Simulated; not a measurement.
CH7NOSSi can be A, `CO[SiH](N)S`, or B, `OCN[SiH2]S`.

Calculated with an electronic-structure code (gas phase, PBE0-D4/def2-TZVP geometries, no zero-point term in ΔE). CCSD(T)/CBS is the MP2 limit (def2-TZVPP, def2-QZVPP) plus CCSD(T) − MP2 in def2-TZVPP, frozen cores. DFT in def2-TZVPP. B3LYP here is the variant with VWN-RPA as its local correlation; programs differ in this. One conformer a species, not always the lowest.

Which isomer does CCSD(T)/CBS put lower? Give the gap. (Best estimate.)

The program gave: A, by 35.6 kcal/mol.

Give E(B) − E(A) in kcal/mol with r2SCAN-D4, MP2/def2-TZVPP, B2PLYP, B3LYP, CCSD/def2-TZVPP, PBE0-D4, B3LYP-D4. (Estimate.)

Computed: r2SCAN-D4 35.3, MP2/def2-TZVPP 36.1, B2PLYP 36.0, B3LYP 35.5, CCSD/def2-TZVPP 35.6, PBE0-D4 33.1, B3LYP-D4 35.3. None reverses the order clearly.

Largest T1 diagnostic: 0.011.

In def2-TZVPP, CCSD(T) changes the Hartree–Fock value by −3.4 kcal/mol (the triples alone add −0.6 kcal/mol) and MP2 changes it by −2.2 kcal/mol. From PBE to PBE0 (25 % exact exchange), in def2-TZVPP and without D4, E(B) − E(A) moves by +1.3 kcal/mol.

Wall times of runs on species here (12 atoms): PBE0-D4/def2-TZVPP single point (2 runs), 1.2 to 4.1 s each; CCSD(T)/def2-TZVPP single point (2 runs), 59 s to 3 min each. They ran on 4 threads of AMD EPYC 9R45 or Arm Neoverse V2. The hosts were shared, so the times are rough. The program was a development build.
